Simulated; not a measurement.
`OB(Br)O[SiH3]` and `O[B](O[SiH3])[AlH][F]` differ in one atom or group.

PBE0-D4/def2-TZVP geometries, multiplicity 1. Each molecule was computed in one conformer, which needn't be the lowest.

Scalar relativity is left out up to krypton.

| property | `OB(Br)O[SiH3]` |
| --- | --- |
| ideal-gas entropy at 298 K and 1 bar (rigid rotor, harmonic PBE0-D4/def2-TZVP) / J/(mol·K) | 360 |
| size of the dipole moment (B3LYP/def2-TZVPP) / D | 0.32 |
| HOMO energy (PBE/def2-TZVPP) / eV | -7.21 |
| LUMO energy (B3LYP/def2-TZVPP) / eV | -0.25 |
| LUMO energy (PBE0/def2-TZVPP) / eV | 0.00 |
| size of the dipole moment (PBE/def2-TZVPP) / D | 0.28 |

Give the same properties after the change, and the shifts. (Estimate.)

Computed: 
```json
{"property": "ideal-gas entropy at 298 K and 1 bar (rigid rotor, harmonic PBE0-D4/def2-TZVP) / J/(mol·K)", "`O[B](O[SiH3])[AlH][F]`": "411", "shift": "51"}
{"property": "size of the dipole moment (B3LYP/def2-TZVPP) / D", "`O[B](O[SiH3])[AlH][F]`": "1.46", "shift": "1.14"}
{"property": "HOMO energy (PBE/def2-TZVPP) / eV", "`O[B](O[SiH3])[AlH][F]`": "-6.20", "shift": "1.01"}
{"property": "LUMO energy (B3LYP/def2-TZVPP) / eV", "`O[B](O[SiH3])[AlH][F]`": "-2.18", "shift": "-1.93"}
{"property": "LUMO energy (PBE0/def2-TZVPP) / eV", "`O[B](O[SiH3])[AlH][F]`": "-1.98", "shift": "-1.98"}
{"property": "size of the dipole moment (PBE/def2-TZVPP) / D", "`O[B](O[SiH3])[AlH][F]`": "1.40", "shift": "1.12"}
```

With PBE0 the HOMO rises by 1.10 eV and the LUMO falls by 1.98 eV, so the gap narrows by about 3.08 eV. PBE moves the HOMO by 1.01 eV and ωB97M-V by 1.22 eV. The zero-point energy changes by 21.8 kJ/mol with +6 modes. Dipoles are sizes alone; their direction can turn. Modes under 60 cm⁻¹, often nearly free rotors, make the harmonic entropy too high.

B3LYP here is the variant with VWN-RPA as its local correlation; programs differ in this.

Spin–orbit coupling is left out; it splits and shifts lone-pair levels of the heavy atoms by tenths of an eV.

Wall times of runs on species here (9 to 11 atoms): PBE0-D4/def2-TZVPP single point (2 runs), 2.5 to 4.9 s each on 2 to 4 threads; B97M-V/def2-TZVPP single point (2 runs), 4.4 to 12 s each on 2 to 4 threads; PBE0-D4/def2-TZVP relaxation (2 runs), 32 to 35 s each on 2 to 4 threads, plus one NVIDIA H100 GPU for one of the runs; PBE0-D4/def2-TZVP vibrational analysis (2 runs), 67 s to 1.9 min each on 2 to 4 threads, plus one NVIDIA H100 GPU for one of the runs. The processor was AMD EPYC 7R13 (where recorded). Some hosts and some GPUs were shared with other jobs. The program was a development build.
